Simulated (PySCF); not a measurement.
# At²⁺: excitation energy

At²⁺ [Xe] 4f14 5d10 6s2 6p3 (4S) → At²⁺ [Xe] 4f14 5d10 6s1 6p3 7s1 (6S), as a difference of total energies. Calculation: PySCF 2.14, in aug-cc-pVTZ-PP with ECP60MDF; scalar relativity through the core potential. Correlated levels: valence: 5s2 5p6 5d10 frozen. The calculations carry no spin-orbit coupling.

| method | excitation energy (cm⁻¹) |
| --- | --- |
| UHF | 184460 |
| LDA | 206150 |
| PBE | 202940 |
| PBE0 | 200910 |
| r2SCAN | 202250 |
| B3LYP | 204350 |
| BP86 | 203950 |
| wB97X | 207470 |
| LC-wPBE | 202290 |
| MP2 (valence) | 190510 |
| SCS-MP2 (valence) | 193690 |

Spin-orbit coupling is strong in these open shells (close to jj coupling). The scalar numbers leave it out and a first-order estimate fails, so it can dominate the gap to the real levels.

The promoted electron is Rydberg-like, and one or two diffuse shells describe it only roughly, which tends to raise the upper state.
